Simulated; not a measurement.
A set of 12 reactions (group exchange), with CCSD(T)/CBS values in kJ/mol:

```csv
reaction,ΔE
`[SiH3][SiH]1CC1` + `C=C(N)Cl` → `Cl[SiH]1CC1` + `C=C(N)[SiH3]`,-129.9
`COC(O)[SeH]` + `O[SiH2][SiH2]S` → `O[SiH2][SiH2][SeH]` + `COC(O)S`,-10.7
`C=C([SiH3])C=S` + `OBC(F)Cl` → `OB([SiH3])C(F)Cl` + `C=CC=S`,16.3
`C=C(O)B([SiH3])Cl` + `COC(F)F` → `COB([SiH3])Cl` + `C=C(O)C(F)F`,-119.3
`C[O][GeH]([CH3])[SeH]` + `OP[SiH3]` → `OP[SiH2][SeH]` + `C[O][GeH2][CH3]`,5.7
`C=[CH][GeH]1[CH2][CH2]1` + `FC(F)Cl` → `C=CC(F)(F)Cl` + `[CH2]1[CH2][GeH2]1`,5.4
`[OH][AlH][CH2][SeH]` + `[NH2][AlH2]` → `[NH2][AlH][SeH]` + `[CH3][AlH][OH]`,-160.0
`C#[C][AlH][CH2]C` + `CCOC=O` → `C[CH2][AlH][CH3]` + `C#CCOC=O`,69.1
`CC[Si]CC` + `O=C(O)O` → `CC[Si]O` + `CCC(=O)O`,-148.1
`C=CC=C(F)F` + `[AlH2][S][SiH3]` → `C=C[SiH2][S][AlH2]` + `C=C(F)F`,-19.2
`C#C[SiH2][SiH2]C` + `[AlH2][CH2]Cl` → `C[SiH2][AlH][CH2]Cl` + `C#C[SiH3]`,-22.1
`I[SiH]1BC1` + SiH₄ → `[SiH3][SiH]1BC1` + HI,87.0
```

Calculated with an electronic-structure code (gas phase, PBE0-D4/def2-TZVP geometries, no zero-point term in ΔE). CCSD(T)/CBS adds triple-zeta CCSD(T) − MP2 to the extrapolated MP2 energy (def2 sets, frozen cores). This one scheme is used for every species. DFT in def2-TZVPP. B3LYP here is the variant with VWN-RPA as its local correlation; programs differ in this. Elements past krypton have def2 core potentials. For Ge, I, Se outer-core shells are correlated without core-valence functions, which leaves a few kJ/mol of doubt a bond. Scalar relativity is left out up to krypton. Each species was taken in one conformer, which may not be the lowest. Close contacts that the SMILES don't draw, and that count in the energies: Se···Al 2.72 Å in `[OH][AlH][CH2][SeH]`; Cl···Al 2.46 Å in `C[SiH2][AlH][CH2]Cl`.

(1) Give the mean, mean absolute and largest difference (level minus CCSD(T)/CBS, kJ/mol) for: PBE-D4, r2SCAN-D4, PBE0-D4, B3LYP-D4, ωB97X-V, ωB97M-V, B2PLYP, PBE0, CCSD/def2-TZVPP, CCSD(T)/def2-TZVPP, HF/def2-QZVPP, MP2/def2-QZVPP, SCS-MP2/def2-QZVPP, MP2/CBS(def2). (An estimate is asked.)

The largest T1 diagnostic in the set is 0.016, for `C=C([SiH3])C=S` (customary mark 0.02).

CCSD(T)/CBS is a level of theory with its own doubt, and the functionals carry their triple-zeta basis error, so these figures describe this set and don't rank the functionals.

Results:

(1) The program gave:
| level | mean | mean absolute | largest |
| --- | --- | --- | --- |
| PBE-D4 | 1.3 | 8.2 | 22.1 |
| r2SCAN-D4 | 0.1 | 5.0 | 9.0 |
| PBE0-D4 | 0.7 | 5.9 | 14.4 |
| B3LYP-D4 | 0.5 | 3.4 | -6.1 |
| ωB97X-V | 0.0 | 3.1 | -7.3 |
| ωB97M-V | -0.8 | 1.9 | -5.5 |
| B2PLYP | 0.4 | 2.2 | 7.7 |
| PBE0 | 0.3 | 6.2 | 14.2 |
| CCSD/def2-TZVPP | 0.5 | 2.0 | -7.2 |
| CCSD(T)/def2-TZVPP | 1.2 | 2.9 | -6.5 |
| HF/def2-QZVPP | -0.4 | 5.8 | -18.7 |
| MP2/def2-QZVPP | 1.5 | 3.1 | 11.9 |
| SCS-MP2/def2-QZVPP | 1.5 | 3.3 | 8.7 |
| MP2/CBS(def2) | 1.0 | 3.7 | 14.5 |

Wall-clock times of runs on species here (2 to 15 atoms): PBE-D4/def2-TZVPP single point (48 runs), 0.4 to 12 s each on 2 to 4 threads, plus one NVIDIA H100 GPU for 2 of the runs; B3LYP-D4/def2-TZVPP single point (48 runs), 0.4 to 13 s each on 2 to 4 threads, plus one NVIDIA H100 GPU for 2 of the runs; wB97X-V/def2-TZVPP single point (48 runs), 0.9 to 14 s each on 2 to 4 threads, plus one NVIDIA H100 GPU for 2 of the runs; CCSD(T)/def2-QZVPP single point (3 runs), 2.6 to 77 s each on 2 threads; PBE0-D4/def2-TZVP relaxation (48 runs), 2 s to 2.4 min each on 2 to 4 threads, plus one NVIDIA H100 GPU for 4 of the runs; PBE0-D4/def2-TZVP vibrational analysis (33 runs), 3.6 s to 4.3 min each on 2 to 4 threads, plus one NVIDIA H100 GPU for one of the runs. They ran on various AMD EPYC, Arm Neoverse and Intel Xeon processors (where recorded). Some hosts and some GPUs were shared, so the times are rough. The program was a development build.
